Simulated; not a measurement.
Calculated with an electronic-structure code (gas phase, PBE0-D4/def2-TZVP geometries, no zero-point term in ΔE). CCSD(T)/CBS is the MP2 limit (def2-TZVPP, def2-QZVPP) plus CCSD(T) − MP2 in def2-TZVPP, frozen cores. DFT in def2-TZVPP. For Ge outer-core shells are correlated without core-valence functions, which leaves a few kJ/mol of doubt a bond. Scalar relativity is left out up to krypton.

`C[B]1[O][GeH2]1` → `B1[CH2][GeH2][O]1`  (isomerisation)

`C[B]1[O][GeH2]1`:

```xyz
9

C    -0.125    1.636    0.176
B     0.233    0.139    0.040
O     1.253   -0.665    0.055
Ge   -0.359   -1.785   -0.244
H    -0.818    1.784    1.008
H     0.766    2.247    0.340
H    -0.636    1.984   -0.725
H    -0.028   -2.527   -1.554
H    -0.287   -2.811    0.904
```

`B1[CH2][GeH2][O]1`:

Cartesian coordinates in Å:
```
B -0.273 -0.108 1.232
C 0.895 0.334 0.226
Ge -0.454 -0.164 -1.091
O -1.343 -0.505 0.494
H -0.287 -0.120 2.431
H 1.801 -0.274 0.244
H 1.180 1.386 0.253
H -0.315 -1.464 -1.900
H -1.204 0.915 -1.889
```

```
             level  ΔE (kJ/mol)
        r2SCANh-D4        -36.0
          BHLYP-D4        -51.4
            B2PLYP        -38.1
            r2SCAN        -30.7
           LC-ωPBE        -55.7
      MP2/def2-SVP        -41.1
CCSD(T)/def2-TZVPP        -48.9
SCS-MP2/def2-QZVPP        -51.6
```

Problem. What does CCSD(T)/CBS give? (An estimate is asked.)

Solution. Computed: -45.2 kJ/mol. The listed levels differ from it by 9.2, -6.2, 7.1, 14.5, -10.5, 4.1, -3.7, -6.4 kJ/mol.

Problem. What do rigid-rotor, harmonic-oscillator terms from PBE0-D4/def2-TZVP frequencies (298.15 K, 1 bar) make of the CCSD(T)/CBS value? (An estimate is asked.)

Solution. Computed: ΔZPE = -0.7 kJ/mol, ΔH = -48.8 kJ/mol, ΔS = -23 J/(mol·K), ΔG = -41.8 kJ/mol.

Largest T1 diagnostic among the species: 0.015.

In def2-TZVPP, CCSD(T) changes the Hartree–Fock value by +21.1 kJ/mol (the triples alone add +5.7 kJ/mol) and MP2 changes it by +18.2 kJ/mol. From PBE to PBE0 (25 % exact exchange), in def2-TZVPP and without D4, ΔE moves by −17.3 kJ/mol. Leaving LDA and LC-ωPBE aside and taking each functional with its dispersion term where it has one, the values, not all of them listed here, spread over 35.6 kJ/mol, from PBE-QIDH to BLYP-D4. LDA lies −9.0 kJ/mol from PBE without D4.

CCSD(T)/CBS has its own doubt, a few kJ/mol and more with outer-core shells, so smaller differences from it don't rank the levels.

Wall-clock times of runs on species here (9 atoms): BLYP-D4/def2-TZVPP single point (2 runs), 2.9 to 3.2 s each; PBE0-D4/def2-TZVPP single point (2 runs), 3.8 to 3.9 s each; r2SCANh-D4/def2-TZVPP single point (2 runs), 6.5 to 7.5 s each; CCSD(T)/def2-SVP single point (2 runs), 7.5 s each; PBE0-D4/def2-TZVP relaxation (2 runs), 30 to 64 s each; PBE0-D4/def2-TZVP vibrational analysis (2 runs), 2.4 to 2.7 min each. They ran on 2 threads of Arm Neoverse V1 or Arm Neoverse V2. The hosts were shared, and the program was a development build.
